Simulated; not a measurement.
Results at the PBE0-D4/def2-TZVP geometry: HOMO–LUMO gap (ωB97M-V/def2-TZVPP) 9.73 eV; LUMO energy (PBE0/def2-TZVPP) -1.49 eV; zero-point energy (PBE0-D4/def2-TZVP) 130.5 kJ/mol.

Each molecule was computed in one conformer, which needn't be the lowest.

**Question.** Which molecule gave them?
A. `[Br][Al]1[CH2]O[CH2]1`
B. `O=[C]([AlH2])CBr`
C. `[OH][InH][NH][SiH3]`
D. `C[CH]1[O][Al]1[Br]`

**Answer.** B. The others give `[OH][InH][NH][SiH3]`: 10.07, -0.99, 156.7; `C[CH]1[O][Al]1[Br]`: 8.84, -1.62, 155.2; `[Br][Al]1[CH2]O[CH2]1`: 10.29, -1.20, 152.7.

Wall-clock times of runs on species here: PBE0-D4/def2-TZVP vibrational analysis (4 runs), 67 s to 2.6 min each. They ran on 4 threads of various Arm Neoverse and Intel Xeon processors (where recorded). Some shared hosts; development build.
